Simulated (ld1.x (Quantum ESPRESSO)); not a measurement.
## PBE PAW dataset for holmium (Ho), scalar-relativistic all-electron reference.

Ho (Z = 67), PAW, made with ld1.x (Quantum ESPRESSO) 7.5 (PBE, scalar-relativistic). Core [Kr] 4d10, reference 4f11 5s2 5p6 5d0 6s2 6p0. Waves: 5s (bound): rcut 2.40, rcutus 2.60 bohr; 6s (bound): rcut 2.40, rcutus 2.60 bohr; 5p (bound): rcut 2.00, rcutus 2.40 bohr; 6p (bound, empty): rcut 2.00, rcutus 2.40 bohr; 5d (bound, empty): rcut 2.65, rcutus 2.85 bohr; 5d channel at 5.15 Ry: rcut 2.65, rcutus 2.85 bohr; 4f (bound): rcut 0.95, rcutus 1.25 bohr; 4f channel at 0.45 Ry: rcut 0.95, rcutus 1.25 bohr. Local part: all-electron potential smoothed inside 2.05 bohr (lloc = -2). Core correction: Bessel-smoothed model core inside 0.95 bohr. Augmentation charge: BESSEL, radius 0.90 bohr.

All-electron outer shells of the reference configuration (PBE, scalar-relativistic, ld1.x):

| shell | level (eV) | outermost node (bohr) | outermost maximum (bohr) |
| --- | --- | --- | --- |
| 4p | -302.99 | 0.27 | 0.51 |
| 4d | -159.15 | 0.25 | 0.53 |
| 5s | -50.38 | 0.61 | 1.14 |
| 5p | -25.87 | 0.66 | 1.29 |
| 6s | -3.79 | 1.55 | 3.43 |
| 4f | -3.14 | – | 0.53 |
| 6p | -1.15 | 1.90 | 4.75 |
| 5d | -1.04 | 0.75 | 2.11 |

**Question.** Does the generator finish with these settings?

**Answer.** Yes, a potential is produced and its reference levels are reproduced.

**Question.** Is the overlap operator S = 1 + Σ q|β⟩⟨β| positive definite (Bessel basis up to 400 Ry)?

**Answer.** No: its lowest eigenvalue is -521.115, in the s channel, so the generalised eigenproblem breaks down once the basis is large enough.

Test run stopped at test 1 of 7 (negative norm?).

The ghost test of this file was not conclusive. Its overlap operator is not positive definite in a basis up to 400 Ry (lowest eigenvalue s -521.11), so the file is unfit for use: the generalised eigenproblem breaks down once the basis is large enough, and its test numbers describe a broken file.

The calculation behind this needed 3.6 s on one thread (processor not recorded).
